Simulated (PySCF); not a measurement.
Gas-phase XPS of `O=[CH][GeH2][NH][SiH3]`, computed

CH7GeNOSi.
Geometry (PBE0-D3(BJ)/def2-SVP, Å), atoms numbered from 1 in this order:
```xyz
12
CH7GeNOSi angstrom
O      2.494    0.075    1.214
C      2.492    0.004    0.012
Ge     0.738    0.013   -0.954
N     -0.399    0.071    0.471
Si    -2.125   -0.035    0.537
H      3.462   -0.066   -0.551
H      0.630    1.255   -1.863
H      0.578   -1.259   -1.812
H      0.138    0.103    1.339
H     -2.723    1.072    1.347
H     -2.622    0.062   -0.870
H     -2.623   -1.323    1.121
```

Computed, not measured: delta-SCF UKS SCAN, pcX-2 on the ionised atom, pcseg-1 elsewhere, spin-free X2C in PySCF 2.14.0. Each binding energy is the total energy of the core-ionised species, with the hole localised on one atom, minus that of the ground state; both are solved self-consistently, so orbital relaxation is included.

Question: Give the core binding energies atom by atom.

Answer: 
| atom(s) | bonded to | level | binding energy (eV) | 2p1/2 (eV) | count |
| --- | --- | --- | --- | --- | --- |
| N4 | H, Ge and Si | N 1s | 404.02 | – | 1 |
| Si5 | N and 3 H | Si 2p3/2 | 106.93 | 107.55 | 1 |
| Si5 | N and 3 H | Si 1s | 1846.81 | – | 1 |

Question: Give the binding energy of Si 2p3/2 of Si5 in hartree and in kJ/mol.

Answer: 106.93 eV = 3.9296 Eh = 10317 kJ/mol.

Not every level is listed. Spin–orbit and ligand-field terms were added within each 2p shell after the spin-free SCF. 2p1/2 minus 2p3/2 (ligand field included): Si 0.62 eV. No level of carbon, germanium or oxygen is listed. The structure is a single PBE0-D3(BJ)/def2-SVP conformer in the gas phase; no vibrational or solvent corrections.

The PySCF run behind this (12 atoms in its input) took 79 s of wall time on one thread of Arm Neoverse N1, with a peak memory of 0.55 GiB. The host was shared with other jobs, which can slow a run.
